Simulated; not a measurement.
All-electron atom: Cm5+ in [Rn] 5f5.

Method: scalar-relativistic Kohn-Sham, LDA (Slater exchange, Perdew-Wang correlation), spin-polarised, spherical densities, finite nucleus; open shells are filled with parallel spins first (spin-orbit coupling, left out, can overturn this in heavy ions); Fermi nuclear charge, rms radius 5.8153 fm; computed with a radial shooting solver on a logarithmic mesh with Libxc functionals.

Energy parts (eV):
part                       energy
total                  -848432.82
kinetic                1014921.42
electron-nucleus      -2158179.13
Hartree                 308230.19
exchange-correlation    -13405.30

Orbitals (lengths in bohr, moments of r in powers of bohr; r(max) is where P^2 peaks):
[
 {"orbital": "1s down", "occ.": "1", "eigenvalue (eV)": "-128668.5", "r(max)": "0.007518", "<r>": "0.01281", "<1/r>": "132.5"},
 {"orbital": "1s up", "occ.": "1", "eigenvalue (eV)": "-128668.5", "r(max)": "0.007518", "<r>": "0.01281", "<1/r>": "132.5"},
 {"orbital": "2s up", "occ.": "1", "eigenvalue (eV)": "-24513.44", "r(max)": "0.04522", "<r>": "0.05374", "<1/r>": "31.26"},
 {"orbital": "2s down", "occ.": "1", "eigenvalue (eV)": "-24513.39", "r(max)": "0.04522", "<r>": "0.05374", "<1/r>": "31.26"},
 {"orbital": "2p up", "occ.": "3", "eigenvalue (eV)": "-20081.70", "r(max)": "0.03910", "<r>": "0.05066", "<1/r>": "25.51"},
 {"orbital": "2p down", "occ.": "3", "eigenvalue (eV)": "-20081.67", "r(max)": "0.03910", "<r>": "0.05066", "<1/r>": "25.51"},
 {"orbital": "3s up", "occ.": "1", "eigenvalue (eV)": "-6322.592", "r(max)": "0.1283", "<r>": "0.1388", "<1/r>": "11.48"},
 {"orbital": "3s down", "occ.": "1", "eigenvalue (eV)": "-6321.920", "r(max)": "0.1283", "<r>": "0.1388", "<1/r>": "11.48"},
 {"orbital": "3p up", "occ.": "3", "eigenvalue (eV)": "-5104.440", "r(max)": "0.1321", "<r>": "0.1439", "<1/r>": "9.875"},
 {"orbital": "3p down", "occ.": "3", "eigenvalue (eV)": "-5103.742", "r(max)": "0.1321", "<r>": "0.1439", "<1/r>": "9.876"},
 {"orbital": "3d up", "occ.": "5", "eigenvalue (eV)": "-4111.341", "r(max)": "0.1082", "<r>": "0.1312", "<1/r>": "9.116"},
 {"orbital": "3d down", "occ.": "5", "eigenvalue (eV)": "-4110.775", "r(max)": "0.1082", "<r>": "0.1312", "<1/r>": "9.117"},
 {"orbital": "4s up", "occ.": "1", "eigenvalue (eV)": "-1697.507", "r(max)": "0.2850", "<r>": "0.2991", "<1/r>": "5.029"},
 {"orbital": "4s down", "occ.": "1", "eigenvalue (eV)": "-1697.011", "r(max)": "0.2850", "<r>": "0.2991", "<1/r>": "5.028"},
 {"orbital": "4p up", "occ.": "3", "eigenvalue (eV)": "-1299.957", "r(max)": "0.3067", "<r>": "0.3240", "<1/r>": "4.375"},
 {"orbital": "4p down", "occ.": "3", "eigenvalue (eV)": "-1299.496", "r(max)": "0.3067", "<r>": "0.3239", "<1/r>": "4.374"},
 {"orbital": "4d up", "occ.": "5", "eigenvalue (eV)": "-922.6624", "r(max)": "0.3093", "<r>": "0.3353", "<1/r>": "3.951"},
 {"orbital": "4d down", "occ.": "5", "eigenvalue (eV)": "-922.1539", "r(max)": "0.3093", "<r>": "0.3352", "<1/r>": "3.951"},
 {"orbital": "4f up", "occ.": "7", "eigenvalue (eV)": "-531.4505", "r(max)": "0.2659", "<r>": "0.3275", "<1/r>": "3.614"},
 {"orbital": "4f down", "occ.": "7", "eigenvalue (eV)": "-530.7405", "r(max)": "0.2660", "<r>": "0.3274", "<1/r>": "3.614"},
 {"orbital": "5s up", "occ.": "1", "eigenvalue (eV)": "-434.4539", "r(max)": "0.5850", "<r>": "0.6128", "<1/r>": "2.307"},
 {"orbital": "5s down", "occ.": "1", "eigenvalue (eV)": "-432.2522", "r(max)": "0.5843", "<r>": "0.6117", "<1/r>": "2.313"},
 {"orbital": "5p up", "occ.": "3", "eigenvalue (eV)": "-308.2535", "r(max)": "0.6520", "<r>": "0.6910", "<1/r>": "1.980"},
 {"orbital": "5p down", "occ.": "3", "eigenvalue (eV)": "-305.5281", "r(max)": "0.6509", "<r>": "0.6896", "<1/r>": "1.985"},
 {"orbital": "5d up", "occ.": "5", "eigenvalue (eV)": "-181.4078", "r(max)": "0.7303", "<r>": "0.7992", "<1/r>": "1.662"},
 {"orbital": "5d down", "occ.": "5", "eigenvalue (eV)": "-178.2684", "r(max)": "0.7285", "<r>": "0.7978", "<1/r>": "1.667"},
 {"orbital": "6s up", "occ.": "1", "eigenvalue (eV)": "-112.0899", "r(max)": "1.212", "<r>": "1.298", "<1/r>": "1.024"},
 {"orbital": "6s down", "occ.": "1", "eigenvalue (eV)": "-109.3432", "r(max)": "1.215", "<r>": "1.307", "<1/r>": "1.015"},
 {"orbital": "6p up", "occ.": "3", "eigenvalue (eV)": "-78.9160", "r(max)": "1.427", "<r>": "1.551", "<1/r>": "0.8380"},
 {"orbital": "6p down", "occ.": "3", "eigenvalue (eV)": "-76.8717", "r(max)": "1.437", "<r>": "1.568", "<1/r>": "0.8262"},
 {"orbital": "5f up", "occ.": "5", "eigenvalue (eV)": "-64.4510", "r(max)": "0.8977", "<r>": "1.099", "<1/r>": "1.183"},
 {"orbital": "5f down", "occ.": "0", "eigenvalue (eV)": "-61.3548", "r(max)": "0.8968", "<r>": "1.112", "<1/r>": "1.174"}
]

The highest occupied level is 5f up at -64.451 eV. The density falls to 0.001 e/bohr^3 at r = 3.16 bohr. The electron density at the nucleus is 9.607e+06 e/bohr^3 (large components only).

Run time: the run behind this took 0.34 s (wall time) on one thread (processor not recorded).
